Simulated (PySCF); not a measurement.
Finite-field polarisability of Sc⁺ (scandium, charge +1)

[Ar] 3d1 4s1, high-spin 3D determinant. Calculation: PySCF 2.14, in x2c-TZVPPall with one added diffuse shell each of s, p, d, f type (7s6p5d3f1g, 80 functions); the spin-free X2C one-electron Hamiltonian (Gaussian nucleus). Frozen: [Ar]. Energy changes in a uniform field (μhartree):

```tsv
axis	F (au)	HF	MP2	CCSD	CCSD(T)
x	0.0016	-96.300	-94.889	-95.744	-95.744
x	0.0032	-385.234	-379.614	-383.065	-383.065
z	0.0016	-100.692	-97.160	-95.716	-95.716
z	0.0032	-402.930	-388.879	-383.205	-383.205
```

By symmetry the remaining axis equals x.

Problem. Derive α along x at CCSD(T) from the two fields.

Solution. With ΔE = −αF²/2 − γF⁴/24, α = −(16 ΔE(F) − ΔE(2F))/(6F²) = 74.79 bohr³.

Problem. And the mean polarisability at each level?

Solution. The components xx, yy, zz at CCSD(T) are 74.79, 74.79, 74.76, the third axis being equal by symmetry to one of the two computed. Means: HF 76.37, MP2 74.72, CCSD 74.78, CCSD(T) 74.78 bohr³.
